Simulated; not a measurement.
The numbers below are computed, except where a source is named.
Neutral nobelium, configuration [Rn] 5f14 7s2. Code: a radial shooting solver on a logarithmic mesh with Libxc functionals. Model: scalar-relativistic Kohn-Sham, PBE, spin-polarised, spherical densities, finite nucleus; Fermi nuclear charge, rms radius 5.9 fm (estimated from 0.836 A^(1/3) + 0.57 fm).

Unscreened Slater integrals over Kohn-Sham orbitals (hartree). They are taken over the spin-up orbitals.

integral,value
"F0(7s,7s)",0.23977
"F0(7s,5f)",0.30883
"G3(7s,5f)",0.013780
"F0(7s,6p)",0.30013
"G1(7s,6p)",0.028899
"F0(7s,6s)",0.30646
"G0(7s,6s)",0.0092449
"F0(5f,5f)",0.86960
"F2(5f,5f)",0.42475
"F4(5f,5f)",0.27597
"F6(5f,5f)",0.20227
"F0(5f,6p)",0.66059
"F2(5f,6p)",0.27854
"G2(5f,6p)",0.17645
"G4(5f,6p)",0.12963
"F0(5f,6s)",0.78845
"G3(5f,6s)",0.23740
"F0(6p,6p)",0.57616
"F2(6p,6p)",0.31253
"F0(6p,6s)",0.64125
"G1(6p,6s)",0.38150
"F0(6s,6s)",0.74544

The run behind this needed 0.38 s on one thread of Arm Neoverse V2. The host was shared with other jobs, which can slow a run.
